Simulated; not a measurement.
Isoelectronic series with 10 electrons, each ion in its NIST ground configuration. Calculated with a radial shooting solver on a logarithmic mesh with Libxc functionals: Dirac Kohn-Sham, LDA (Slater exchange, Perdew-Wang correlation), spin-unpolarised, spherical densities, finite nucleus; Fermi nuclear charge, rms radius of each element as measured or else 0.836 A^(1/3) + 0.57 fm. Total energies (hartree) and mean radii <r> (bohr):

ion,configuration,E (hartree),2p3/2,2p1/2,2s1/2,1s1/2
Th80+,[Ne],-17249.4702,0.05627,0.04671,0.05767,0.01410
Pa81+,[Ne],-17700.0307,0.05556,0.04588,0.05672,0.01388
U82+,[Ne],-18158.0471,0.05488,0.04506,0.05579,0.01366
Np83+,[Ne],-18625.8169,0.05421,0.04425,0.05487,0.01344
Pu84+,[Ne],-19101.1407,0.05355,0.04345,0.05397,0.01322
Am85+,[Ne],-19586.1332,0.05291,0.04267,0.05308,0.01301
Cm86+,[Ne],-20080.9694,0.05228,0.04190,0.05221,0.01280
Bk87+,[Ne],-20584.7702,0.05166,0.04114,0.05135,0.01260
Cf88+,[Ne],-21098.0737,0.05106,0.04039,0.05051,0.01240
Es89+,[Ne],-21621.4787,0.05047,0.03966,0.04967,0.01220
Fm90+,[Ne],-22154.8571,0.04989,0.03893,0.04886,0.01200
Md91+,[Ne],-22698.9680,0.04932,0.03821,0.04805,0.01181
No92+,[Ne],-23253.8801,0.04876,0.03750,0.04725,0.01162

Timing: 13 timed runs behind this took 0.04 to 0.05 s of wall time each (median 0.04 s), on one thread (processor not recorded).
